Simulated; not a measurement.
Species: At. Configuration: [Xe] 4f14 5d9.5 6s2 6p5.5 (fractional occupations, a model configuration). All-electron calculation, scalar-relativistic Kohn-Sham, LDA (Slater exchange, Perdew-Wang correlation), spin-polarised, spherical densities, point nucleus; open shells are filled with parallel spins first (spin-orbit coupling, left out, can overturn this in heavy ions). Program: a radial shooting solver on a logarithmic mesh with Libxc functionals.

Unscreened Slater integrals over Kohn-Sham orbitals (hartree). They are taken over the spin-up orbitals.

| integral | value |
|---|---|
| F0(6p,6p) | 0.35312 |
| F2(6p,6p) | 0.18855 |
| F0(6p,6s) | 0.39728 |
| G1(6p,6s) | 0.23776 |
| F0(6p,5d) | 0.44098 |
| F2(6p,5d) | 0.13397 |
| G1(6p,5d) | 0.045317 |
| G3(6p,5d) | 0.040011 |
| F0(6s,6s) | 0.46943 |
| F0(6s,5d) | 0.55759 |
| G2(6s,5d) | 0.10668 |
| F0(5d,5d) | 0.80905 |
| F2(5d,5d) | 0.42616 |
| F4(5d,5d) | 0.28697 |

Derived for the open shells (J is the average intra-shell exchange parameter used in DFT+U). 5d: Racah B = F2/49 - 5 F4/441 = 0.005443 hartree, C = 35 F4/441 = 0.02278 hartree, C/B = 4.18, F4/F2 = 0.673, J = (F2 + F4)/14 = 0.05094 hartree. 6p: J = F2/5 = 0.03771 hartree.

Run time: the calculation behind this took 0.41 s (wall time) on one thread (processor not recorded).
